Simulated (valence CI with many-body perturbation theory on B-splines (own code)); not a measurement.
Values are calculated unless marked as measured or tabulated.
# Sensitivity of CI+MBPT for Es⁹³⁺

Method: valence CI with perturbative core correlation (CI+MBPT): four valence electrons over a frozen Dirac-Fock core [He], a basis of 6 s, 6 p, 5 d, 3 f, 1 g functions for each j, with the one-electron correlation potential Σ1, the two-electron term Σ2, the three-electron term Σ3, Breit, model QED; selected CI, second order for the rest, scaled by the run's own slope (own B-spline code, finite nucleus).

The last digits are not significant, and no measured levels were compared; by estimate large intervals hold to a few tenths of a per cent, small ones and those within an open d or f shell to about a per cent.

The reference run has the lowest level (2s^2 2p1/2^2) J=0 and an ionisation energy of 37441.2 eV. Its largest variational space holds 7292 state functions.

Levels are named by their leading jj configuration (3d3/2^4 stands for four electrons in 3d with j = 3/2), which in mixed levels can hold well under half, so a name can repeat and another be missing. Letters in brackets count levels of one name in rising energy.

Changed runs:
A. size limit of the variational space 10000 → 6000; Breit term on → off; QED terms on → off
B. Breit term on → off; QED terms on → off
C. box radius (bohr) 0.62094 → 0.92; hole-hole ladder in Σ2 on → off
D. factor on the speed of light 1 → 0.9 (bad on purpose)

Excitation energies of the reference run in Ry, and shifts in cm⁻¹:

| Level | Reference | A | B | C | D |
| --- | --- | --- | --- | --- | --- |
| (2s^2 2p1/2 2p3/2) J=1 | 424.25 | +615820 | +615820 | -74 | +18843073 |
| (2s^2 2p1/2 2p3/2) J=2 | 425.32 | +780324 | +780324 | -74 | +18796866 |
| (2s 2p1/2^2 2p3/2) J=2 | 461.05 | +695262 | +695262 | -399 | +19074088 |
| (2s 2p1/2^2 2p3/2) J=1 | 470.93 | +613410 | +613410 | -400 | +19156453 |
| (2s^2 2p3/2^2) J=2 | 854.56 | +1243969 | +1243969 | -110 | +37952783 |
| (2s^2 2p3/2^2) J=0 | 861.78 | +1059693 | +1059693 | -32 | +38005303 |
| (2s 2p1/2 2p3/2^2) J=2 [a] | 882.97 | +1243535 | +1243535 | -477 | +38035842 |
| (2s 2p1/2 2p3/2^2) J=3 | 886.24 | +1519525 | +1519525 | -477 | +37949925 |
| (2s 2p1/2 2p3/2^2) J=0 | 894.79 | +1085685 | +1085685 | -397 | +38112648 |
| (2s 2p1/2 2p3/2^2) J=1 [a] | 897.21 | +1213878 | +1213878 | -476 | +38112517 |
| (2s 2p1/2 2p3/2^2) J=2 [b] | 897.37 | +1363109 | +1363109 | -478 | +38074117 |
| (2s 2p1/2 2p3/2^2) J=1 [b] | 897.93 | +1212436 | +1212436 | -399 | +38066749 |
| Ionisation energy (eV) | 37441.2 | +129.3 | +129.3 | -0.0093 | +2528.6 |

Cost: 5 timed runs behind this took 2.3 to 3 s of wall time each (median 2.7 s), on one thread of AMD EPYC 9R45 (Zen 5). The hosts were shared with other jobs, which can slow a run.
